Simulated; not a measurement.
Species: Dy44+. Configuration: [Ar] 3d4 (the NIST ground configuration).

All-electron calculation, Dirac Kohn-Sham, HCTH/407, spin-unpolarised, spherical densities, finite nucleus; open shells fill j = l - 1/2 first; Fermi nuclear charge, rms radius 5.2218 fm. Program: a radial shooting solver on a logarithmic mesh with Libxc functionals.

Energy parts (Ry):
part                       energy
total                 -21174.1112
kinetic                23493.7413
electron-nucleus      -47699.8997
Hartree                 3386.4046
exchange-correlation    -354.3575

Orbitals (lengths in bohr, moments of r in powers of bohr; <r^-3> diverges for s and p1/2; r(max) is where P^2 peaks; r(90%) holds 90 % of the orbital's charge):
orbital  occ.  eigenvalue (Ry)  <r^-3>  r(90%)   r(max)
1s1/2       2        -4124.256       -  0.0383  0.01338
2s1/2       2        -837.9561       -   0.138  0.07602
2p1/2       2        -807.6210       -   0.122  0.05724
2p3/2       4        -748.1442   11140   0.131  0.06320
3s1/2       2        -306.8907       -   0.324   0.2088
3p1/2       2        -294.6764       -   0.314   0.1956
3p3/2       4        -280.5405    2758   0.329   0.2069
3d3/2       4        -261.4821   478.6   0.295   0.1611
3d5/2       0        -258.2149   422.8   0.299   0.1642
4s1/2       0        -155.7540       -   0.605   0.4294
4p1/2       0        -150.5160       -   0.602   0.4223
4p3/2       0        -145.4409    1007   0.622   0.4393

The highest occupied level is 3d3/2 at -3557.6 eV. The density falls to 0.001 e/bohr^3 at r = 0.69 bohr. The electron density at the nucleus is 7.377e+05 e/bohr^3. Summed over all electrons, <r^2> = 0.6784 bohr^2, which gives a Langevin (diamagnetic) susceptibility term of -0.537 x 10^-6 cm^3/mol. For comparison, the ionisation energy in NIST's Atomic Spectra Database is 3607 eV (theoretical). In exact Kohn-Sham theory the highest level is minus the ionisation energy, but local and semilocal functionals leave it too shallow, through self-interaction and a potential that decays too fast; potentials with the right tail come closer.

Beside tabulated values, note that spin-unpolarised runs miss the spin-polarisation part of the exchange energy of open shells.

Run time: the run behind this took 0.14 s of wall time on one thread (processor not recorded).
